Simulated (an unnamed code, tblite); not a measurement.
Removing and adding an electron: Al(SeMe2)Et3 (C₈H₂₁AlSe). Total charge 0; singlet. Geometry: PBE-D4/def2-SVP. The unnamed code, gas phase; energy differences of separate SCF runs; the oxidised species was run as a doublet alone; the reduced species was run as a doublet alone.

```xyz
31

Al    0.349    0.114    0.479
Se   -0.870   -0.305   -1.830
C    -1.674    1.469   -2.047
C    -2.447   -1.244   -1.145
H    -2.127    1.793   -1.092
H    -2.424    1.442   -2.859
H    -0.850    2.154   -2.318
H    -2.824   -0.734   -0.240
H    -3.222   -1.292   -1.932
H    -2.111   -2.265   -0.883
C    -1.052    1.062    1.561
C    -0.628    1.216    3.035
H    -2.026    0.520    1.520
H    -1.256    2.070    1.132
H    -1.385    1.741    3.660
H    -0.447    0.231    3.516
H     0.317    1.793    3.133
C     1.860    1.245   -0.193
C     2.606    0.783   -1.456
H     2.586    1.331    0.651
H     1.483    2.285   -0.333
H     3.451    1.451   -1.737
H     3.029   -0.237   -1.340
H     1.936    0.737   -2.345
C     0.658   -1.805    0.967
C     1.389   -2.695   -0.052
H    -0.323   -2.260    1.239
H     1.227   -1.800    1.927
H     1.523   -3.744    0.293
H     0.851   -2.751   -1.025
H     2.402   -2.305   -0.287
```

The xTB rows come from tblite.

| level | −HOMO (eV) | vertical IE (eV) | −LUMO (eV) | vertical EA (eV) | HOMO–LUMO gap (eV) | IE − EA (eV) | remarks |
| --- | --- | --- | --- | --- | --- | --- | --- |
| GFN1-xTB | 10.18 | 12.52 | 6.96 | 4.03 | 3.22 | 8.49 | – |
| GFN2-xTB | 9.15 | 11.53 | 6.07 | 3.62 | 3.08 | 7.91 | – |
| PBE-D4/def2-SVP | 5.08 | – | 1.16 | -1.17 | 3.92 | – | HOMO above zero (-1 doublet) |
| PBE0-D4/def2-SVP | 6.34 | 8.02 | 0.25 | -1.29 | 6.09 | 9.31 | HOMO above zero (-1 doublet) |

Run but left out: PBE-D4/def2-SVP (charge +1 doublet: an occupied level 0.17 eV above an empty one).   A HOMO above zero means that the electron is unbound at that level or that self-interaction error raises the level; the energy of removing that electron tells which. Raw xTB energy differences between charge states are shifted by several eV; the methods need an empirical correction for them. Sets without diffuse functions give affinities that are too small. A negative affinity means that the extra electron isn't bound; its size then hangs on the basis.

Wall times with 31 atoms in the input: PBE-D4/def2-SVP single point in the unnamed code (2 runs), 15 to 30 s each on 4 threads; PBE0-D4/def2-SVP single point in the unnamed code (3 runs), 30 to 74 s each on 4 threads. They ran on AMD EPYC. Each time covers all that its run computed. The hosts were shared with other jobs. The unnamed code was a development build.
